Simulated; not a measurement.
**A van 't Hoff estimate for C2H8BN ⇌ CH5BN + CH3**

Species: C2H8BN `BN(C)C`, singlet; CH5BN `B[N]C`, doublet; CH3 (methyl radical) `[CH3]`, doublet. 

The electronic reaction energy at CCSD(T)/CBS estimate is +411.2 kJ/mol. Shapes: PBE0-D4/def2-TZVP. Programs: an electronic-structure code. Enthalpy and entropy come from rigid-rotor, harmonic-oscillator sums on unscaled PBE0-D4/def2-TZVP wavenumbers, ideal gases at 1 bar. Symmetry numbers: C2H8BN 2, CH5BN 1, CH3 6. R = 8.3145 J/(mol K).

| T (K) | ΔH (kJ/mol) | ΔS (J/(mol K)) |
| --- | --- | --- |
| 800 | +385.9 | +202.9 |
| 1100 | ? | ? |
| 1400 | +381.0 | +198.5 |

Problem. Work out ln K at 800 and 1400 K, and from these estimate it at 1100 K.

Solution. 
1. 800 K: ΔG = +385.9 − 800 × (+202.9)/1000 = +223.6 kJ/mol; ln K = −ΔG/RT = -33.62.
2. 1400 K: ΔG = +381.0 − 1400 × (+198.5)/1000 = +103.1 kJ/mol; ln K = −ΔG/RT = -8.86.
3. Slope against 1000/T: (-8.86 − (-33.62))/(0.7143 − 1.2500) = -46.22, that is −ΔH/R with ΔH near +384 kJ/mol.
4. 1100 K: ln K = -33.62 + (-46.22) × (0.9091 − 1.2500) = -17.86.

The full sums give ΔH = +384.1 kJ/mol, ΔS = +201.0 J/(mol K), ΔG = +163.0 kJ/mol and ln K = -17.82 at 1100 K, so the line is off by -0.04 in ln K; without rounding the miss is -0.04, from the change of ΔH with temperature. The reactants are favoured over this whole range. The number of molecules rises, which sets the sign of ΔS, and lower pressure favours the products. An error of 10 kJ/mol in the energy moves ln K by 1.1 at 1100 K. Soft modes are treated as harmonic, which can err either way at these temperatures; the lowest are those of C2H8BN (209 cm⁻¹), CH5BN (136 cm⁻¹). Open shells run unrestricted. The CBS estimate extrapolates MP2 from def2-TZVPP and def2-QZVPP and adds CCSD(T) − MP2 in the triple-zeta set, cores frozen.

Timing: 3 of the runs behind this (PBE0-D4/def2-TZVP vibrational analysis; inputs of 4 to 12 atoms) needed 3.1 s to 5 min of wall time each, on 2 threads (processor not recorded). The program was a development build.
